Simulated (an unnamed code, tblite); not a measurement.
Cost and result up the ladder for In(PMe3)Cl3 (C3H9Cl3InP) (17 atoms). The state is a singlet with charge 0. Geometry: PBE0-D4/def2-SVP.

```xyz
17

In   -2.196    0.619    0.849
P     0.136   -0.034   -0.055
C     1.403    0.072    1.243
C     0.144   -1.739   -0.682
C     0.660    1.048   -1.416
H     2.394   -0.234    0.876
H     1.095   -0.573    2.079
H     1.442    1.109    1.607
H    -0.132   -2.414    0.142
H    -0.624   -1.824   -1.465
H     1.128   -2.024   -1.085
H    -0.075    0.965   -2.230
H     0.654    2.087   -1.055
H     1.662    0.784   -1.789
Cl   -1.826    2.901    1.349
Cl   -2.340   -0.876    2.677
Cl   -3.524    0.132   -1.047
```

The unnamed code on 4 threads of Intel Xeon on a shared host; xTB runs through tblite. Times are rough, summed over both states, and most runs start from the orbitals of an earlier one. PBE0-D4/def2-TZVP serves as the yardstick here, not as an exact answer. The other state is a triplet.

In the def2 sets In takes a core potential; there is no spin–orbit coupling. The xTB rows come from tblite.

xTB has no spin-polarisation term.

| level | functions | wall time | vertical triplet (eV) | difference from PBE0-D4/def2-TZVP (eV) |
| --- | --- | --- | --- | --- |
| GFN2-xTB | 66 | - | 4.03 | -1.08 |
| GFN1-xTB | 75 | - | 4.52 | -0.60 |
| PBE-D4/def2-TZVP | 345 | 2 min | 4.46 | -0.66 |
| PBE0-D4/def2-TZVP | 345 | 2.9 min | 5.12 | 0.00 |
| r2SCAN-D4/def2-TZVP (with forces) | 345 | 3.5 min | 4.80 | -0.32 |
